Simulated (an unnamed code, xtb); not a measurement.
One start relaxed at several levels (xtb for GFN2-xTB, else the unnamed code in def2-TZVP; correlated levels with the program's default frozen cores; the unnamed code runs unrestricted): [GeH2]+ (intended: bonds Ge1–H2, Ge1–H3), bond Ge1-H3 stretched by 0.5 A.

```xyz
3

Ge     0.3875     0.5695     0.5935
H      1.0770    -0.4038    -0.4895
H     -1.4646    -0.1657    -0.1038
```
Charge +1, spin multiplicity 2.

Bonds are judged by distance (1.2 times the sum of covalent radii, 1.32 for bridging hydrogen, 1.5 where pieces are held stiffly; atoms across a flat four-ring of two O, N, S or halogen bridges, and doubly bridged s-block atoms, are not joined).

The multiplicity alone is fixed; the levels may sit in different spatial states.

| level | first stationary point | lowering from it (kcal/mol) | final structure | point group | Ge–H bonds (Å) | lowest mode (cm⁻¹) | rough cost (core-s, shared machine) |
|---|---|---|---|---|---|---|---|
| GFN2-xTB | minimum | 0.0 | same bonds | C2v | 1.653 | 577 | - |
| HF | minimum | 0.0 | same bonds | C2v | 1.532 | 889 | 10 |
| MP2 | minimum | 0.0 | same bonds | C2v | 1.531 | 848 | 20 |
| CCSD(T) | minimum | 0.0 | same bonds | C2v | 1.545 | 825 | 100 |

GFN2-xTB: This xTB method has no spin polarisation; the multiplicity only sets the occupations.
HF: At the end point <S²> = 0.76.
MP2, CCSD(T): At the end point <S²> of the reference = 0.76.
